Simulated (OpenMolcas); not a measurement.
**Pa4+: effect of the metal basis and ligand basis**

Pa4+ with 6 ligands (fluoride) in octahedral coordination (Oh) at 2.21 Å. A charge of +0.333 e stands 2.6 Å behind each ligand.

- Program: OpenMolcas
- Method: CASSCF
- Spin-orbit coupling: RASSI with atomic mean-field integrals over the reference wave functions

Fixed: active space 1 electron in 7 orbitals (5f), DKH2 Hamiltonian.

States (labels of O, the rotations of Oh). Energies in cm-1 above the lowest state or level, χT in cm3 K/mol.

```json
{"Run": "A", "Metal basis": "ANO-RCC-VDZP", "Ligand basis": "ANO-RCC-VDZP", "Ground state": "2A2", "First state of that spin": "2T2 2533", "First gap with spin-orbit (degeneracies)": "3379 (2, 4)", "Width of lowest J": "3379", "χT at 300 K": "0.165", "Cost": "roughly 18 core-seconds"}
{"Run": "B", "Metal basis": "ANO-RCC-VTZP", "Ligand basis": "ANO-RCC-VTZP", "Ground state": "2A2", "First state of that spin": "2T2 2632", "First gap with spin-orbit (degeneracies)": "3459 (2, 4)", "Width of lowest J": "3459", "χT at 300 K": "0.160", "Cost": "roughly 100 core-seconds"}
```

Against A, the width of the lowest J multiplet changes by +2.4 % in B.

Costs are those of the RASSCF and RASSI steps.

No measured value stands beside these numbers; the geometry is a model, was not optimised and need not be the one that this ion takes.

Hardware used for the timed runs behind this: one thread of Arm Neoverse V1. The hosts were shared with other jobs.
